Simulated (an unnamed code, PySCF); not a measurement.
System: trihydroxy(methoxy)silane, CH$_{6}$O$_{4}$Si, charge 0, multiplicity 1. 
Structure (B3LYP-D3(BJ)/def2-TZVP (unnamed code) minimum search):
SMILES: CO[Si](O)(O)O
```xyz
12

Si    -0.3943     0.0149     0.0442
O      0.9603     0.0773    -0.8551
C      2.2783    -0.0913    -0.3481
O     -1.6536     0.0621    -0.9983
O     -0.5988     1.2586     1.0894
O     -0.2911    -1.3401     0.9539
H      2.3686    -1.0292     0.2039
H      2.9633    -0.1068    -1.1952
H      2.5502     0.7373     0.3111
H     -1.5508    -0.4037    -1.8319
H     -0.9633     2.0725     0.7328
H     -0.8520    -1.3943     1.7312
```

Property: atomisation energy (electronic, to ground-state atoms), in kJ/mol. Valence correlation only, unless marked. Open shells are spin-unrestricted. No spin-orbit coupling. Non-relativistic. The coupled-cluster limit lacks core correlation, which all-electron functionals hold. Basis-set limits of correlation are two-point, X^-3; Hartree-Fock from the larger set. [CCSD(T)-MP2]/basis is that difference in the basis named.

```tsv
level	program	atomisation energy (kJ/mol)	minus last row	rough core time
HF/aug-cc-pV(T+d)Z	unnamed code	3499.4	-1466.3	under 20 s
HF/cc-pV(T+d)Z	unnamed code	3492.4	-1473.3	-
HF-D4/def2-TZVPD	PySCF + dftd4	3571.5	-1394.2	-
SVWN5/def2-TZVPD	unnamed code	5677.8	712.1	under 20 s
r2SCAN-D4/def2-TZVPD	unnamed code + dftd4	4925.6	-40.1	under 20 s
PBE0/6-31G*	unnamed code	4739.9	-225.8	under 20 s
BHLYP/def2-TZVPD	unnamed code	4689.9	-275.8	23 s
TPSSh-D4/def2-TZVPD	PySCF + dftd4	4856.0	-109.7	-
B2PLYP/def2-TZVPD	unnamed code	4858.1	-107.6	40 s
RPA@PBE/cc-pV(T+d)Z	unnamed code	4576.7	-389.0	22 s
MP2/STO-3G	unnamed code	3844.1	-1121.6	-
MP2/6-31G	unnamed code	3843.9	-1121.8	-
CCSD/aug-cc-pV(D+d)Z	unnamed code	4510.6	-455.1	-
CCSD(T)/cc-pVTZ	unnamed code	4779.2	-186.5	15 min
RI-MP2/CBS(cc-pV(T+d)Z,cc-pV(Q+d)Z)+[CCSD(T)-MP2]/cc-pV(T+d)Z	unnamed code	4965.7	0.0	17 min
```

Core times are rough, on shared machines, summed over the molecules involved; a dash marks a level read off another run, or run on other hardware, by another program or under a memory cap.
